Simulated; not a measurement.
Relaxation of CH3ClF2OSSi (10 atoms, charge 0, multiplicity 1), to a largest force component of 0.015 eV/Å in at most 40 steps.

Theory: RKS PBE/6-31G.

```xyz
10
Properties=species:S:1:pos:R:3:forces:R:3
O 0.956 -1.889 0.094 1.55 3.59 -1.68
Si -0.096 -0.517 0.108 1.60 -0.80 1.13
F -1.572 -1.044 -0.351 -2.25 -0.66 -0.93
S -0.175 0.025 2.185 -0.22 0.50 1.09
C 0.440 0.924 -0.933 2.00 0.31 1.72
F 0.535 0.593 -2.230 0.36 -1.03 -3.28
Cl -0.705 2.269 -0.777 -1.61 1.82 0.40
H 0.532 -2.634 0.419 -1.41 -3.60 1.36
H -1.248 0.906 2.070 0.08 0.00 0.16
H 1.416 1.316 -0.583 -0.09 -0.13 0.02
```

Q: Where does it end, and by what steps?

A: The run converged. The force dipped under the threshold on the way, but the program's further checks kept it going. Limits of this set-up: no polarisation functions. After 9 steps the energy has fallen by 0.738 eV; H8 moved furthest, 0.35 Å.

```
step  energy less start (eV)  largest force component (eV/Å)  accepted
   0                  0.0000                           3.603       yes
   1                 -0.5780                           1.126       yes
   2                 -0.6884                           0.644       yes
   3                 -0.7132                           0.471       yes
   4                 -0.7251                           0.312       yes
   5                 -0.7321                           0.342       yes
   6                 -0.7375                           0.047       yes
   7                 -0.7380                           0.019       yes
   8                 -0.7383                           0.012       yes
   9                 -0.7383                           0.013       yes
```

```xyz
10
Properties=species:S:1:pos:R:3
O 0.975 -1.763 0.009
Si -0.184 -0.519 0.189
F -1.718 -0.985 -0.394
S -0.342 0.039 2.335
C 0.497 0.875 -0.961
F 0.405 0.461 -2.313
Cl -0.535 2.439 -0.721
H 0.879 -2.664 0.383
H -1.428 0.897 2.219
H 1.534 1.169 -0.742
```

The run took 67 s on 1 thread of Arm Neoverse V1, with other jobs on the host, peak memory 0.21 GiB.
